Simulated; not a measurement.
Species: Ds I. Configuration: [Rn] 5f14 6d9 7s1 (a chosen configuration; the ground configuration is not known). Method: scalar-relativistic Kohn-Sham, LDA (Slater exchange, Perdew-Zunger correlation), spin-polarised, spherical densities, point nucleus; open shells are filled with parallel spins first (spin-orbit coupling, left out, can overturn this in heavy ions); computed with a radial shooting solver on a logarithmic mesh with Libxc functionals.

Unscreened Slater integrals over Kohn-Sham orbitals (eV). They are taken over the spin-up orbitals. Empty in this configuration: 7p.

| integral | value |
|---|---|
| F0(6d,6d) | 12.761 |
| F2(6d,6d) | 6.5882 |
| F4(6d,6d) | 4.3403 |
| F0(6d,7s) | 10.538 |
| G2(6d,7s) | 3.9170 |
| F0(6d,6p) | 15.147 |
| F2(6d,6p) | 7.0859 |
| G1(6d,6p) | 7.7437 |
| G3(6d,6p) | 4.8468 |
| F0(6d,5f) | 16.359 |
| F2(6d,5f) | 4.5577 |
| F4(6d,5f) | 2.2164 |
| G1(6d,5f) | 1.5538 |
| G3(6d,5f) | 1.3717 |
| G5(6d,5f) | 1.0991 |
| F0(6d,7p) | 6.7760 |
| F2(6d,7p) | 2.0779 |
| G1(6d,7p) | 1.2080 |
| G3(6d,7p) | 0.85591 |
| F0(7s,7s) | 9.4003 |
| F0(7s,6p) | 11.566 |
| G1(7s,6p) | 1.2630 |
| F0(7s,5f) | 12.086 |
| G3(7s,5f) | 0.46819 |
| F0(7s,7p) | 6.5113 |
| G1(7s,7p) | 2.8082 |
| F0(6p,6p) | 19.898 |
| F2(6p,6p) | 10.883 |
| F0(6p,5f) | 23.345 |
| F2(6p,5f) | 9.4580 |
| G2(6p,5f) | 4.6751 |
| G4(6p,5f) | 3.7001 |
| F0(6p,7p) | 7.0112 |
| F2(6p,7p) | 1.2120 |
| G0(6p,7p) | 0.16455 |
| G2(6p,7p) | 0.22466 |
| F0(5f,5f) | 32.640 |
| F2(5f,5f) | 16.597 |
| F4(5f,5f) | 11.049 |
| F6(5f,5f) | 8.2042 |
| F0(5f,7p) | 7.1446 |
| F2(5f,7p) | 0.66667 |
| G2(5f,7p) | 0.13382 |
| G4(5f,7p) | 0.12015 |
| F0(7p,7p) | 5.3425 |
| F2(7p,7p) | 2.7605 |

Derived for the open shells (J is the average intra-shell exchange parameter used in DFT+U). 6d: Racah B = F2/49 - 5 F4/441 = 0.08524 eV, C = 35 F4/441 = 0.3445 eV, C/B = 4.04, F4/F2 = 0.659, J = (F2 + F4)/14 = 0.7806 eV.

Timing: the calculation behind this took 0.28 s on one thread (processor not recorded).
